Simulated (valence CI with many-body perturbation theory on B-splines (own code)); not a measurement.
## E1 transitions of Cm XVI

Method: relativistic CI+MBPT: three valence electrons over a frozen Dirac-Fock core [Xe] 4f14 5d10, a basis of 7 s, 7 p, 7 d, 7 f, 4 g, 2 h functions for each j, with the one-electron correlation potential Σ1, the two-electron term Σ2, the three-electron term Σ3, Breit, model QED; selected CI, second order for the rest, scaled by the run's own slope (own B-spline code, finite nucleus).

No measured spectrum was set against this ion. As an estimate, terms of the open shell hold to a few per cent of their energy, and close levels can change places; configurations with another count of f electrons can be misplaced by thousands of cm⁻¹. The lowest computed level is not the ground level that NIST lists (2F°5/2, for many ions itself from theory).

Lines 151 to 200 of 514 in falling wavelength, among levels below 768040 cm⁻¹, chosen from the strongest by gf and those to the six lowest levels. Wavelengths and rates use the calculated energies, so an error of 5000 cm⁻¹ moves a line at 38.21 nm by 1.9 % and its rate by three times that or more. Electric multipoles are in the length gauge, E1 and E2 with the static RPA response of the core. Weak lines are less certain than strong ones. Lines between different terms over intervals too small for the method are left out, as are lines whose strength nearly cancels. Where a level lies close to another of its J and parity, the split of strength between their lines is uncertain. The highest levels of a list are the least certain.

Levels are named by their leading jj configuration (3d3/2^4 stands for four electrons in 3d with j = 3/2), which in mixed levels can hold well under half, so a name can repeat and another be missing. Letters in brackets count levels of one name in rising energy.

```csv
λ vac (nm),Upper,Lower,A (s⁻¹),S (a.u.) with core polarisation,S without
38.21,(5f5/2 5f7/2 6p3/2) J=11/2 [a],(5f7/2 6s 6p3/2) J=11/2,5.92e+08,1.96e-01,2.90e-01
37.47,(5f7/2 6p1/2^2) J=7/2,(5f5/2 6s 6p1/2) J=5/2 [a],4.04e+07,8.39e-03,1.26e-02
37.31,(5f7/2 6s 6p3/2) J=3/2,(6s^2 6p3/2) J=3/2,1.02e+09,1.05e-01,1.49e-01
37.06,(5f5/2 5f7/2 6s) J=7/2 [b],(5f5/2 6s^2) J=5/2,1.19e+08,2.40e-02,3.53e-02
36.83,(5f7/2^2 6s) J=7/2,(5f7/2 6s^2) J=7/2,2.87e+07,5.65e-03,8.15e-03
36.32,(5f5/2^2 6p1/2) J=5/2,(5f5/2 6s 6p1/2) J=5/2 [a],1.30e+08,1.84e-02,2.72e-02
36.25,(5f5/2^2 6p1/2) J=7/2,(5f5/2 6s 6p1/2) J=5/2 [a],6.10e+07,1.15e-02,1.65e-02
36.06,(5f7/2^2 6s) J=5/2,(5f7/2 6s^2) J=7/2,3.43e+07,4.77e-03,6.89e-03
35.91,(5f5/2 6s 6p3/2) J=3/2 [b],(6s^2 6p3/2) J=3/2,4.37e+07,4.00e-03,6.05e-03
35.02,(5f5/2 5f7/2 6p1/2) J=7/2 [a],(5f5/2 6s 6p1/2) J=5/2 [a],6.74e+07,1.14e-02,1.66e-02
34.84,(5f5/2^2 6s) J=3/2,(6s^2 6p1/2) J=1/2,4.01e+07,3.35e-03,4.80e-03
34.73,(5f5/2 5f7/2 6p1/2) J=5/2 [a],(5f5/2 6s 6p1/2) J=5/2 [a],2.76e+07,3.42e-03,4.97e-03
34.55,(5f5/2^2 6p1/2) J=3/2,(6s 6p1/2^2) J=1/2,3.81e+07,3.10e-03,4.48e-03
34.50,(5f7/2 6s 6p3/2) J=5/2 [b],(6s^2 6p3/2) J=3/2,6.41e+08,7.79e-02,1.02e-01
33.09,(5f5/2 6s 6d3/2) J=7/2 [a],(5f5/2 6s 6p3/2) J=7/2 [b],1.87e+09,2.67e-01,3.55e-01
32.81,(5f5/2 5f7/2 6p1/2) J=5/2 [b],(5f5/2 6s 6p1/2) J=5/2 [a],3.42e+07,3.57e-03,5.23e-03
32.18,(5f5/2 5f7/2 6p1/2) J=3/2 [a],(6s 6p1/2^2) J=1/2,1.14e+08,7.47e-03,1.08e-02
31.95,(5f5/2^2 6s) J=1/2,(6s^2 6p1/2) J=1/2,2.04e+08,6.56e-03,9.71e-03
31.89,(5f5/2^2 6p1/2) J=1/2,(6s 6p1/2^2) J=1/2,2.06e+08,6.58e-03,9.67e-03
31.73,(5f5/2 5f7/2 6s) J=3/2 [a],(6s^2 6p1/2) J=1/2,7.13e+07,4.50e-03,6.51e-03
31.12,(5f5/2 5f7/2 6s) J=3/2 [b],(6s^2 6p1/2) J=1/2,1.85e+08,1.10e-02,1.59e-02
29.98,(5f5/2 5f7/2 6s) J=1/2,(6s^2 6p1/2) J=1/2,1.06e+08,2.83e-03,4.09e-03
29.95,(6s 6p1/2 6d3/2) J=5/2,(6s 6p1/2 6p3/2) J=5/2,3.55e+09,2.82e-01,3.73e-01
29.94,(5f5/2 6p1/2 6p3/2) J=9/2,(5f5/2 5f7/2 6s) J=11/2 [b],1.33e+09,1.76e-01,2.33e-01
29.84,(5f5/2^2 5f7/2) J=7/2 [b],(5f5/2 6s 6p1/2) J=5/2 [a],2.61e+07,2.74e-03,3.93e-03
29.81,(6s 6p1/2 6p3/2) J=3/2 [a],(5f5/2 6s^2) J=5/2,5.50e+07,2.87e-03,3.65e-03
29.70,(6s 6p1/2 6p3/2) J=5/2,(5f7/2 6s^2) J=7/2,9.54e+08,7.40e-02,9.89e-02
29.40,(5f5/2 6s 6d3/2) J=5/2 [b],(5f5/2 6s 6p3/2) J=3/2 [a],2.30e+09,1.73e-01,2.21e-01
29.19,(5f5/2 6s 6d3/2) J=9/2,(5f5/2 6s 6p3/2) J=9/2,3.01e+09,3.70e-01,4.74e-01
28.85,(6s^2 6d3/2) J=3/2,(6s^2 6p3/2) J=3/2,6.18e+08,2.93e-02,3.12e-02
28.83,(5f5/2 6s 6d3/2) J=7/2 [b],(5f5/2 6s 6p3/2) J=7/2 [a],1.74e+09,1.64e-01,2.11e-01
28.79,(5f5/2^2 5f7/2) J=5/2 [b],(5f5/2 6s 6p1/2) J=5/2 [a],1.26e+08,8.92e-03,1.29e-02
28.08,(5f5/2 6s 6p3/2) J=7/2 [a],(5f7/2 6s^2) J=7/2,6.88e+08,6.01e-02,8.67e-02
27.88,(5f5/2 6s 6p3/2) J=5/2 [a],(5f7/2 6s^2) J=7/2,9.33e+07,5.99e-03,7.92e-03
27.80,(5f5/2 5f7/2 6p3/2) J=5/2 [b],(5f7/2^2 6s) J=3/2,1.88e+09,1.20e-01,1.67e-01
27.43,(6s^2 6d5/2) J=5/2,(6s^2 6p3/2) J=3/2,1.46e+10,8.91e-01,1.14e+00
27.38,(5f5/2^2 6p3/2) J=7/2 [a],(5f5/2 5f7/2 6s) J=5/2 [a],1.64e+09,1.33e-01,1.89e-01
27.30,(5f5/2 6s 6d3/2) J=7/2 [b],(6s 6p1/2 6p3/2) J=5/2,1.31e+10,1.05e+00,1.39e+00
27.14,(5f5/2^2 6p3/2) J=7/2 [a],(5f5/2 5f7/2 6s) J=9/2 [b],1.52e+09,1.20e-01,1.72e-01
27.09,(5f7/2 6p1/2 6p3/2) J=11/2,(5f5/2 5f7/2 6s) J=9/2 [a],1.26e+09,1.49e-01,2.09e-01
26.98,(5f5/2 5f7/2 6p3/2) J=9/2 [a],(5f7/2^2 6s) J=9/2,1.92e+09,1.86e-01,2.65e-01
26.95,(5f5/2^2 6p3/2) J=9/2,(5f5/2 5f7/2 6s) J=9/2 [b],1.48e+09,1.43e-01,2.10e-01
26.87,(6s 6p1/2 6p3/2) J=3/2 [b],(5f5/2 6s^2) J=5/2,2.32e+09,8.87e-02,1.21e-01
26.84,(5f5/2 6s 6p3/2) J=7/2 [a],(5f5/2 6s^2) J=5/2,8.39e+07,6.40e-03,9.34e-03
26.84,(5f7/2 6s 6d3/2) J=7/2,(6s 6p1/2 6p3/2) J=5/2,1.67e+10,1.28e+00,1.68e+00
26.77,(5f5/2 5f7/2 6p3/2) J=11/2 [a],(5f5/2 5f7/2 6s) J=11/2 [b],7.25e+09,8.23e-01,1.18e+00
26.72,(6s 6p1/2 6p3/2) J=3/2 [a],(6s^2 6p1/2) J=1/2,3.89e+08,1.46e-02,2.14e-02
26.66,(5f5/2 6s 6p3/2) J=5/2 [a],(5f5/2 6s^2) J=5/2,1.96e+09,1.10e-01,1.60e-01
26.62,(5f5/2 5f7/2 6p3/2) J=9/2 [c],(5f7/2^2 6s) J=7/2,1.65e+09,1.54e-01,2.17e-01
26.53,(5f5/2 5f7/2 6p3/2) J=5/2 [b],(5f7/2^2 6s) J=7/2,3.19e+09,1.76e-01,2.58e-01
```

The run behind this took 2.3 min of wall time on one thread of Intel Xeon at 2.3 GHz. The host was shared with other jobs, which can slow a run.
